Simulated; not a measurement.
Q: Coulomb parameter of the 4d shell of the silver ion Ag+ in the model configuration [Kr] 4d8.5 5p1.5, as a second difference U = [E(n + 0.5) + E(n - 0.5) - 2 E(n)] / (0.5)^2 with all orbitals relaxed. "Bare": the charge of the atom changes with n. "Screened": the 5p shell takes up the change at fixed total charge, which measures U(4d,4d) + U(5p,5p) - 2 U(4d,5p). Method: scalar-relativistic Kohn-Sham, PBE, spin-unpolarised, spherical densities, finite nucleus; Fermi nuclear charge, rms radius 4.5454 fm; computed with a radial shooting solver on a logarithmic mesh with Libxc functionals. Estimate both.

A: U(bare) = 12.751 eV, U(screened by 5p) = 3.539 eV, against the Slater integral F0(4d,4d) = 19.074 eV with frozen orbitals.

Time and hardware: 5 timed runs behind this needed 0.16 to 0.18 s of wall time each (median 0.17 s), on one thread (processor not recorded).
